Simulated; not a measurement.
The numbers below are computed, except where a source is named.
Fm II, 99 electrons, occupied as [Rn] 5f12 7s(up 1, down 0). Code: a radial shooting solver on a logarithmic mesh with Libxc functionals. Model: scalar-relativistic Kohn-Sham, PBE, spin-polarised, spherical densities, finite nucleus; open shells are filled with parallel spins first (spin-orbit coupling, left out, can overturn this in heavy ions); Fermi nuclear charge, rms radius 5.89 fm (estimated from 0.836 A^(1/3) + 0.57 fm).

Normalised radial functions P(r) = r R(r), r in bohr:

```
   r/bohr * 6s up, o 5f up, + 7s down (the largest magnitude, 1.07, reaches the edge; | marks zero, & curves that meet)
 0.002885                             o+  *
 0.003941                             o+  *
 0.005428                             o+  *
 0.007474                             o+ *
  0.01029                             & *
  0.01406                            *&
  0.01937                          * +o
  0.02667                        *  + o
  0.03673                        *  + o
  0.05017                           *+|o
   0.0691                             |+ o*
  0.09515                             | +   o *
    0.131                             |+ *      o
    0.179                     *     + |            o
   0.2465                    *     +  |           o
   0.3395                             | + o*
   0.4675                  o          |    +         *
   0.6387      o                      +  *
   0.8796   o     *            +      |
    1.211  *     o              +     |
    1.668            *   o            |   +
    2.279                      o*     |            +
    3.138                          o *|               +
    4.322                            o*           +
    5.952                             &    +
    8.131                             &+
     11.2                             &
```

6s up: eigenvalue -67.125 eV, 5 radial nodes at r = 0.0131, 0.0551, 0.142, 0.311, 0.662 bohr, <r> = 1.25 bohr, 90 % of the charge inside 1.78 bohr. 5f up: eigenvalue -12.349 eV, 1 radial node at r = 0.370 bohr, <r> = 1.11 bohr, 90 % of the charge inside 1.80 bohr. 7s down (empty): eigenvalue -8.977 eV, 6 radial nodes at r = 0.0131, 0.0551, 0.142, 0.309, 0.646, 1.50 bohr, <r> = 3.45 bohr, 90 % of the charge inside 5.00 bohr.

Cost: the calculation behind this needed 0.47 s (wall time) on one thread (processor not recorded).
